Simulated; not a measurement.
Species: SnNH2F, charge 0, singlet. SnNH2F (SMILES [NH2][Sn][F]).
B3LYP-D3(BJ)/def2-TZVP minimum from the program:
```
N
H 1 1.0093
H 1 1.0111 2 111.93
Sn 1 2.0207 2 126.22 3 -180.00
F 4 1.9682 1 92.11 2 180.00
```

Property: atomisation energy (electronic, to ground-state atoms), in kJ/mol. Open shells are spin-unrestricted; no spin-orbit coupling. Correlated methods leave the cores frozen (noble-gas shells, and filled d and f shells in the p block). Past Kr the def2 sets carry scalar-relativistic core potentials. CBS(X,Y): correlation extrapolated as X^-3, Hartree-Fock from the larger set. A bracket is a step between two methods taken in the basis named. For partners of very few electrons the exact lower level stands in for a higher one. Spin-orbit terms, left out, reach several kcal/mol for Br and I, and more for heavier atoms.

CCSD(T)/CBS(def2-TZVPP,def2-QZVPP) + [CCSDT(Q) - CCSD(T)]/def2-TZVPP gives 1611.1 kJ/mol.

**Question.** How far off this value is PBE/def2-TZVPD, in which direction, and how far these levels: r2SCAN/def2-TZVPD, B3LYP/def2-TZVPD, wB97M-V/def2-TZVPD, CCSD(T)/CBS(def2-TZVPP,def2-QZVPP)?

**Answer.** PBE gives 1649.8 kJ/mol, 38.7 kJ/mol above it. Differences of the others: r2SCAN/def2-TZVPD -18.9; B3LYP/def2-TZVPD -10.7; wB97M-V/def2-TZVPD -8.2; CCSD(T)/CBS(def2-TZVPP,def2-QZVPP) -1.5 kJ/mol.
